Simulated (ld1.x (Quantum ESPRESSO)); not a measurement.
**Transferability test, RRKJ potential for tellurium (Te)**

- Element: Te
- Generator: ld1.x (Quantum ESPRESSO) 7.5
- Type: norm-conserving RRKJ (Kleinman–Bylander form)
- Functional: PBEsol
- Relativity: fully relativistic
- Frozen core: [Ar] 3d10
- Valence charge: 24
- Reference configuration: 4s2 4p6 4d10 5s2 5p3.75 (charge +0.25)
- Partial waves: 4s (bound): rc 1.05 bohr; 4p (bound): rc 1.40 bohr; 4d (bound): rc 1.30 bohr
- Local potential: the d channel
- Core correction: Bessel-smoothed model core, default radius (core density twice the valence density)

Open shells are filled in proportion to 2j + 1 (rel_dist='average').

Occupied shells without a wave of their own: 5p, 5s. They enter only through the test configuration that unscreens the potential, and ld1.x also counts them in the model core charge.

Energies are relative to the spin-unpolarised reference configuration 4s2 4p6 4d10 5s2 5p3.75; without spin polarisation the order of configurations can differ from experiment. The d channel is local and has no spin–orbit splitting in the pseudo-atom.

ld1.x takes every shell without a wave as core, so the model core holds the 5p, 5s electrons as well and exchange and correlation see them twice. This cancels in the reference configuration, but the file is broken for other ones, and its errors say nothing about a proper core correction.

```json
{"valence configuration": "4s2 4p6 4d10 5s2 5p4", "charge": "0", "ΔE all-electron (eV)": "-1.725", "error AE − PS (meV)": "+58"}
{"valence configuration": "4s2 4p6 4d10 5s2 5p3", "charge": "+1", "ΔE all-electron (eV)": "8.049", "error AE − PS (meV)": "-312"}
{"valence configuration": "4s2 4p6 4d10 5s2 5p2", "charge": "+2", "ΔE all-electron (eV)": "26.043", "error AE − PS (meV)": "-1089"}
{"valence configuration": "4s2 4p6 4d10 5s2 5p1", "charge": "+3", "ΔE all-electron (eV)": "53.029", "error AE − PS (meV)": "-2356"}
{"valence configuration": "4s2 4p6 4d10 5s1 5p4", "charge": "+1", "ΔE all-electron (eV)": "17.886", "error AE − PS (meV)": "-75"}
{"valence configuration": "4s2 4p6 4d9 5s2 5p5", "charge": "0", "ΔE all-electron (eV)": "36.394", "error AE − PS (meV)": "+435"}
{"valence configuration": "4s2 4p6 4d9 5s2 5p4", "charge": "+1", "ΔE all-electron (eV)": "47.433", "error AE − PS (meV)": "+127"}
```

The potential misses its own reference levels by up to 0.9 eV.

Timing: the run behind this took 1.9 s of wall time on one thread (processor not recorded).
